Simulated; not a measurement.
Es2+, configuration [Rn] 5f11 (the NIST ground configuration).

All-electron calculation, scalar-relativistic Kohn-Sham, LDA (Slater exchange, VWN5 correlation), spin-unpolarised, spherical densities, point nucleus; hard spherical wall at 6 bohr. Program: a radial shooting solver on a logarithmic mesh with Libxc functionals.

Energy parts (eV):
| part | energy |
|---|---|
| total | -920124.56 |
| kinetic | 1123714.48 |
| electron-nucleus | -2367011.78 |
| Hartree | 337433.05 |
| exchange-correlation | -14260.32 |

Orbitals (lengths in bohr, moments of r in powers of bohr; <r^-3> diverges for s and p1/2; r(max) is where P^2 peaks; r(90%) holds 90 % of the orbital's charge):
| orbital | occ. | eigenvalue (eV) | r(max) | r(90%) | <r^2> | <r^-3> |
|---|---|---|---|---|---|---|
| 1s | 2 | -139289.0 | 0.007041 | 0.0227 | 0.0002105 | - |
| 2s | 2 | -26815.53 | 0.04290 | 0.0801 | 0.003116 | - |
| 2p | 6 | -21610.92 | 0.03758 | 0.0799 | 0.002918 | 65370 |
| 3s | 2 | -6934.916 | 0.1221 | 0.194 | 0.02001 | - |
| 3p | 6 | -5516.490 | 0.1270 | 0.207 | 0.02220 | 16330 |
| 3d | 10 | -4432.815 | 0.1042 | 0.195 | 0.01861 | 1685 |
| 4s | 2 | -1849.215 | 0.2710 | 0.406 | 0.09095 | - |
| 4p | 6 | -1387.948 | 0.2938 | 0.446 | 0.1087 | 4464 |
| 4d | 10 | -975.5553 | 0.2962 | 0.472 | 0.1176 | 425.8 |
| 4f | 14 | -555.4782 | 0.2534 | 0.476 | 0.1118 | 97.98 |
| 5s | 2 | -434.4019 | 0.5520 | 0.813 | 0.3719 | - |
| 5p | 6 | -286.6013 | 0.6185 | 0.930 | 0.4813 | 1150 |
| 5d | 10 | -146.0307 | 0.6907 | 1.10 | 0.6528 | 91.67 |
| 6s | 2 | -73.1364 | 1.161 | 1.81 | 1.816 | - |
| 6p | 6 | -39.3531 | 1.419 | 2.35 | 2.959 | 169.5 |
| 5f | 11 | -19.2574 | 0.8482 | 1.85 | 1.614 | 10.54 |
| 7s | 0 | -15.2739 | 2.840 | 4.19 | 9.964 | - |
| 6d | 0 | -13.1053 | 2.115 | 3.72 | 7.075 | 5.871 |
| 7p | 0 | -8.0431 | 3.520 | 4.67 | 13.04 | 36.98 |

The highest occupied level is 5f at -19.257 eV. Summed over all electrons, <r^2> = 53.26 bohr^2, which gives a Langevin (diamagnetic) susceptibility term of -42.2 x 10^-6 cm^3/mol. The pressure on the wall is 0.0882 GPa. The density falls to 0.001 e/bohr^3 at r = 3.53 bohr.

Timing: the run behind this took 0.22 s on one thread (processor not recorded).
